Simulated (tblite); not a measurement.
Calculated harmonic vibrations of the isolated species, GFN2-xTB (tblite), most abundant isotopes, no scaling. This tight-binding method is rough: wavenumbers can miss measured ones by several per cent, in bad cases by 10 to 20. One conformer each. Thermal functions are those of the rigid rotor and harmonic oscillator, without mixing of conformers.

Question: Order these by their zero-point energy, highest first (kcal/mol).
A. `C(=O)C[C@@H](F)Cl`
B. `C=C(C)[P@@](=O)(O)C(F)=C(F)F`
C. `O=S1(=O)OCC[C@@H]1C(F)=C(F)F`
D. `OC1(C2=CSN=C2)CCC1`
E. `N#CC=C(C#N)C#N`
F. `C=C[C@@](F)(Cl)C(C)=S`

Answer: D (92.5), B (66.6), C (65.6), F (59.4), A (40.9), E (29.5).

```
                      SMILES  atoms  mass (u)  symmetry number  modes under 300 cm⁻¹  ZPE (kcal/mol)  S translation (cal/(mol K))  S rotation  S vibration      S    Cp
            OC1(c2cnsc2)CCC1     19    155.04                1                     5            92.5                         41.1        29.8         25.0   95.9  37.4
C=C(C)[P@@](=O)(O)C(F)=C(F)F     17    186.01                1                    11            66.6                         41.6        30.6         42.3  114.5  47.0
O=S1(=O)OCC[C@@H]1C(F)=C(F)F     17    201.99                1                     8            65.6                         41.8        30.9         35.7  108.5  43.2
       C=C[C@@](F)(Cl)C(C)=S     14    151.99                1                     8            59.4                         41.0        29.4         27.9   98.3  34.7
             O=CC[C@@H](F)Cl     10    109.99                1                     4            40.9                         40.0        27.6         15.7   83.3  23.5
              N#CC=C(C#N)C#N      9    103.02                1                     5            29.5                         39.8        28.4         18.4   86.7  26.9
```

Entropies and Cp are for 298.15 K and 1 bar.

Run times: 5 of the runs behind this (GFN2-xTB harmonic vibrations; inputs of 9 to 19 atoms) took 0.14 to 0.8 s of wall time each (median 0.68 s), on one thread of various Arm Neoverse and Intel Xeon processors. The hosts were shared with other jobs.
